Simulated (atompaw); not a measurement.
**Pseudopotential generation for Ti: PAW (atompaw), PBE, scalar-relativistic.**

Input for atompaw 4.2.0.5:

```
Ti 22
GGA-PBE scalarrelativistic loggrid 1500 logderivrange -5 5 251
4 4 3 0 0 0
4 1 0
3 2 2
0 0 0
c
c
c
v
c
v
v
v
2
3.00 2.85 2.10 1.55
y
0.75
n
n
y
0.05
n
custom polynom2 7 10 vanderbiltortho sinc
bessel
3.00
3.00
1.10
3.00
2.45
2.45
PWSCFOUT
UPFDX 0.0125d0 UPFXMIN -7.d0 UPFZMESH 22.d0
END
```

Command:

```bash
atompaw < Ti.input > Ti.log
```

Resulting log (summary file):

```
Completed calculations for Ti (AE)

 Exchange-correlation type: GGA, Perdew-Burke-Ernzerhof

 Radial integration grid is logarithmic
 r0 =   3.7230371E-04 h =   8.1906817E-03   n =      1500 rmax =   8.0000000E+01

 Scalar relativistic calculation

 AEatom converged in  36 iterations
   nz     =  22.00
   delta  =       5.338421006231E-17

 All Electron Orbital energies:
  n  l      occupancy      energy
  1  0      2.0000000E+00 -3.5785631E+02
  2  0      2.0000000E+00 -3.9464124E+01
  3  0      2.0000000E+00 -4.6034803E+00
  4  0      2.0000000E+00 -3.2831708E-01
  2  1      6.0000000E+00 -3.2652444E+01
  3  1      6.0000000E+00 -2.8562192E+00
  4  1      0.0000000E+00 -1.0776575E-01
  3  2      2.0000000E+00 -3.1302195E-01

 Total energy
   Total                    :    -1707.12891709136284

 ---
 Completed calculations for Ti (SC)

 Exchange-correlation type: GGA, Perdew-Burke-Ernzerhof

 Radial integration grid is logarithmic
 r0 =   3.7230371E-04 h =   8.1906817E-03   n =      1500 rmax =   8.0000000E+01

 Scalar relativistic calculation

 SCatom converged in   4 iterations
   nz     =  22.00
   delta  =       3.643532315564E-17

 Valence Electron Orbital energies:
  n  l      occupancy      energy
   4  0      2.0000000E+00 -3.2831708E-01
   3  1      6.0000000E+00 -2.8562192E+00
   4  1      0.0000000E+00 -1.0776575E-01
   3  2      2.0000000E+00 -3.1302195E-01

 Total energy
   Total                    :    -1707.12891709174778
   Valence                  :     -145.96816631283389

 PAW parameters:
       lmax =            2
         rc =    3.0211434265626753
        irc =         1100
   rc_shape =    2.8527782208069796
    rc_vloc =    2.1068457245229379
    rc_core =    1.5559310810407270
   Vloc: truncated form - Vps(r)=A.sin(qr)/r for r<rc
   Projector type: improved polynomial pseudization + Vanderbilt ortho.
   Sinc^2 compensation charge shape zeroed at   2.8528E+00

 Number of basis functions     6
 No.   n  nodes  l      Energy         Cp coeff         Occ
  1    4    3    0   -0.3283171E+00  0.5593856E+02  0.2000000E+01
  2  999    4    0    0.7500000E+00  0.1090225E+01  0.0000000E+00
  3    3    1    1   -0.2856219E+01 -0.3001821E+00  0.6000000E+01
  4    4    2    1   -0.1077658E+00  0.1711787E+02  0.0000000E+00
  5    3    0    2   -0.3130219E+00 -0.1046111E+03  0.2000000E+01
  6  999    1    2    0.5000000E-01 -0.2713569E+02  0.0000000E+00

 Eigenvalues of overlap operator (in the basis of projectors):
    1        7.13680197E-02
    2        6.68940705E-01
    3        2.16634041E+00
    4        7.17183660E+01
    5        1.39018126E+02
    6        5.67901254E+03

 Orbital leakage outside PAW augmentation regions
   orb  is_core?  %out_of_sphere
   1 0    T          -0.00
   2 0    T           0.00
   3 0    T           0.03
   4 0    F          60.20
   2 1    T           0.00
   3 1    F           0.17
   4 1    F          83.53
   3 2    F           8.78

 Summary of PAW energies
   Total valence energy     :   -145.96816775002253
   Smooth energy            :     13.25645641381291
   One center               :   -159.22462416383544
   Smooth kinetic           :     26.65741523347696
   Vloc energy              :     -4.68117347989384
   Smooth exch-corr         :     -9.72049689202109
   One-center xc            :    -74.11893134463843
```

The run took about 5 s on one core of a shared server CPU.
